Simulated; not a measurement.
Species: neutral carbon. Configuration: [He] 2s2 2p2. Method: non-relativistic Kohn-Sham, AM05, spin-unpolarised, spherical densities, point nucleus; computed with a radial shooting solver on a logarithmic mesh with Libxc functionals.

Local quantities along the radius. ELF = 1/(1 + alpha^2) is the electron localisation function; alpha = (tau - tau_W)/tau_unif compares the Pauli kinetic energy density with that of the uniform gas; 4 pi r^2 rho is in e/bohr; r v_xc is r times the local exchange-correlation potential (hartree bohr).

r (bohr)    ELF     alpha  4 pi r^2 rho    r v_xc
0.01041   1.000  0.001210        0.1520  -0.05199
0.01282   1.000  0.001259        0.2239  -0.06320
0.01591   1.000  0.001324        0.3324  -0.07728
0.01974   1.000  0.001411        0.4890  -0.09429
0.02431   1.000  0.001522        0.7018   -0.1139
0.03017   1.000  0.001679         1.008   -0.1380
0.03714   1.000  0.001889         1.406   -0.1652
0.0461    1.000  0.002201         1.946   -0.1979
0.05721   1.000  0.002667         2.627   -0.2353
0.07044   1.000  0.003360         3.405   -0.2754
0.08743   1.000  0.004537         4.292   -0.3204
0.1085    1.000  0.006615         5.162   -0.3673
0.1336    1.000   0.01040         5.838   -0.4117
0.1658    1.000   0.01866         6.192   -0.4532
0.2058    0.999   0.03849         6.030   -0.4846
0.2534    0.992   0.09020         5.336   -0.4990
0.3144    0.937    0.2597         4.186   -0.4914
0.3871    0.597    0.8208         2.968   -0.4629
0.4805    0.136     2.519         1.979   -0.4230
0.5963    0.058     4.034         1.547   -0.3795
0.7342    0.154     2.340         1.657   -0.4803
0.9112    0.558    0.8895         2.043   -0.5796
1.131     0.817    0.4735         2.327   -0.6667
1.392     0.870    0.3872         2.256   -0.7183
1.728     0.854    0.4137         1.816   -0.7226
2.145     0.772    0.5441         1.198   -0.6741
2.641     0.585    0.8414        0.6606   -0.5882
3.277     0.296     1.542        0.2896   -0.4835
4.035     0.095     3.091        0.1068   -0.3897
5.008     0.020     6.942       0.03025   -0.3064
6.215     0.003     17.23      0.006554   -0.2354

On this mesh the ELF has minima near r = 0.60 bohr, which separate the shells, and maxima near 1.4 (0.87).

Cost: the run behind this took 0.06 s (wall time) on one thread (processor not recorded).
